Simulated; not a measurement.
Species: Pa13+. Configuration: [Xe] 4f14 5d10. Calculated with a radial shooting solver on a logarithmic mesh with Libxc functionals: Dirac Kohn-Sham, BLYP, spin-unpolarised, spherical densities, finite nucleus; Fermi nuclear charge, rms radius 5.6995 fm.

Unscreened Slater integrals over Kohn-Sham orbitals (hartree). Large and small components are both included.

F0(5d5/2,5d5/2): 1.0208
F2(5d5/2,5d5/2): 0.54515
F4(5d5/2,5d5/2): 0.37345
F0(5d5/2,5d3/2): 1.0341
F2(5d5/2,5d3/2): 0.55138
G2(5d5/2,5d3/2): 0.54982
G4(5d5/2,5d3/2): 0.37669
F0(5d5/2,5p3/2): 1.0799
F2(5d5/2,5p3/2): 0.57138
G1(5d5/2,5p3/2): 0.71831
G3(5d5/2,5p3/2): 0.45514
F0(5d5/2,5p1/2): 1.1210
G3(5d5/2,5p1/2): 0.42104
F0(5d3/2,5d3/2): 1.0482
F2(5d3/2,5d3/2): 0.55902
F0(5d3/2,5p3/2): 1.0966
F2(5d3/2,5p3/2): 0.58347
G1(5d3/2,5p3/2): 0.73943
G3(5d3/2,5p3/2): 0.46891
F0(5d3/2,5p1/2): 1.1405
G1(5d3/2,5p1/2): 0.70312
F0(5p3/2,5p3/2): 1.1542
F2(5p3/2,5p3/2): 0.62419
F0(5p3/2,5p1/2): 1.2080
G2(5p3/2,5p1/2): 0.61954
F0(5p1/2,5p1/2): 1.2746

Cost: the run behind this needed 0.17 s of wall time on one thread (processor not recorded).
